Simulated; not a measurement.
A trace of molecular dynamics of CH$_{6}$ClNO$_{2}$Si (12 atoms, charge 0, multiplicity 1).

The calculation used RKS PBE0-D4/STO-3G.

```yaml
ensemble: NVE (velocity Verlet)
starting_velocities_drawn_for: 300 K
seed: 173752
```

```
time (fs)   T (K)  potential energy less start (eV)  conserved less start (meV/atom)
      0.0     300                             0.000                             0.00
      5.0     134                             0.300                             7.15
     10.0     132                             0.308                             7.55
     15.0     141                             0.294                             7.33
     20.0      93                             0.439                            14.30
     25.0     160                             0.329                            12.36
     30.0     207                             0.319                            16.50
     35.0     239                             0.768                            57.42
     40.0     452                             1.047                           103.68
     45.0    2016                             4.100                           526.47
     50.0     726                             5.409                           496.57
     55.0    1009                             5.973                           574.18
     60.0    5670                             9.005                          1328.94
     65.0    4813                             9.733                          1297.19
     70.0    5235                            11.322                          1475.13
     75.0    6109                            10.917                          1535.49
     80.0   66195                            16.991                          8513.83
     85.0  457326                            24.206                         51246.48
     90.0  456804                            30.017                         51674.54
     95.0  453052                            34.807                         51669.53
    100.0  455006                            31.607                         51613.35
```

Problem. Is this trajectory sound?

Solution. The conserved energy changed by up to 52000 meV per atom, so the integration failed: the time step of 2.5 fs is too long for the fastest motions that this run met, and the later frames carry no physical meaning.

Run time: 120 s on 1 thread of Arm Neoverse V1 (shared host), peak memory 0.11 GiB.
